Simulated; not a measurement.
The gradient vanishes at this geometry of GeCl2(OH)2.

```xyz
7

Ge    -0.1596     0.0000    -0.3089
O     -0.1216     0.0000     1.4694
H     -1.0138     0.0000     1.8576
O      1.5337     0.0000    -0.8215
H      2.1053     0.0000    -0.0319
Cl    -1.1720     1.7312    -1.0822
Cl    -1.1720    -1.7312    -1.0822
```
Charge 0, spin multiplicity 1.

Question: Is this stationary point a minimum or a saddle point for PBE/def2-TZVP, restricted? Give the evidence from the Hessian.

Answer: First-order saddle, 122i cm⁻¹. Harmonic wavenumbers (cm⁻¹): 122i, 139, 172, 186, 186, 218, 223, 400, 430, 689, 716, 909, 942, 3701, 3721. The lowest imaginary mode moves mainly H5, H3. Stepping along it and relaxing lowers the energy by 0.20 kcal/mol: the bonds are kept, in a shape that is tetrahedral (that point against this one: another conformation, Cl–Ge–O–H torsions 36/80/85/161° against 60/121°), and the point group is then C1 (minimum). A square-planar start ends 0.27 kcal/mol lower than that C1 minimum (tetrahedral; that end against the C1 minimum: another conformation, H–O–Ge–O torsions 153° against 40/158°; C2).
